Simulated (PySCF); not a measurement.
**Core-level binding energies of `CC(C)=PCCCO`**

Compound: C6H13OP.
Geometry (PBE0-D3(BJ)/def2-SVP, Å), atoms numbered from 1 in this order:
```
atom  x, y, z in Å
C1    -2.8171    0.3034    1.2575
C2    -1.6522   -0.0590    0.3834
C3    -1.7278    0.4321   -1.0359
P4    -0.4290   -0.9958    1.0709
C5     0.7962   -1.1967   -0.3289
C6     1.7612   -0.0243   -0.5242
C7     2.7981    0.1086    0.5792
O8     2.2506    0.1937    1.8664
H9    -2.7233   -0.1103    2.2725
H10   -3.7619   -0.0651    0.8193
H11   -2.9184    1.4005    1.3399
H12   -0.8056    0.9369   -1.3606
H13   -2.5622    1.1360   -1.1754
H14   -1.8872   -0.4068   -1.7355
H15    1.3772   -2.1080   -0.1067
H16    0.2472   -1.3990   -1.2627
H17    1.1958    0.9225   -0.6038
H18    2.2972   -0.1335   -1.4835
H19    3.4437   -0.7855    0.5852
H20    3.4577    0.9720    0.3547
H21    1.5918    0.8976    1.8768
```

Theory: PySCF, delta-SCF UKS SCAN, pcX-2 on the ionised atom, pcseg-1 elsewhere, spin-free X2C. Each binding energy is the total energy of the core-ionised species, with the hole localised on one atom, minus that of the ground state; both are solved self-consistently, so orbital relaxation is included.

Q: Give the core binding energies atom by atom.

A: 
```csv
atom(s),environment,level,binding energy (eV),2p1/2 (eV),above the level's lowest (eV),count
C1,methyl carbon,C 1s,290.56,–,+0.64,1
C2,carbon bonded to 2 C and P,C 1s,289.92,–,0.00,1
C3,methyl carbon,C 1s,290.69,–,+0.77,1
P4,phosphorus bonded to 2 C,P 2p3/2,135.17,136.07,0.00,1
P4,phosphorus bonded to 2 C,P 1s,2148.70,–,0.00,1
C5,sp3 carbon bound to phosphorus,C 1s,290.14,–,+0.22,1
C6,chain CH2 carbon,C 1s,290.62,–,+0.70,1
C7,carbinol carbon (C–OH),C 1s,292.00,–,+2.08,1
O8,alcohol oxygen,O 1s,538.36,–,0.00,1
```

The listed C 1s values span 2.08 eV, from C2 (bonded to 2 C and P (double bond)) to C7 (bonded to O, C and 2 H). The widest gap between neighbouring values is 1.31 eV, between 290.69 and 292.00 eV.

Q: Which photon wavelength matches the C 1s of C3 threshold?

A: λ = hc/E = 12398.42 eV Å / 290.69 eV = 42.652 Å.

Spin contamination (⟨S²⟩ against 0.75 for a pure doublet) is marked for C 1s of C2 (0.86), which makes this value less certain. 2p3/2 and 2p1/2 are the ΔSCF energy of one spin-free 2p hole plus the eigenvalues of a spin–orbit and ligand-field matrix of the shell. 2p1/2 minus 2p3/2 (ligand field included): P 0.89 eV. The structure is a single PBE0-D3(BJ)/def2-SVP conformer in the gas phase; no vibrational or solvent corrections.

Run time: the PySCF run behind this (21 atoms in its input) took 3.2 min of wall time on one thread of Intel Xeon Platinum 8375C, with a peak memory of 0.63 GiB. The host was shared with other jobs, which can slow a run.
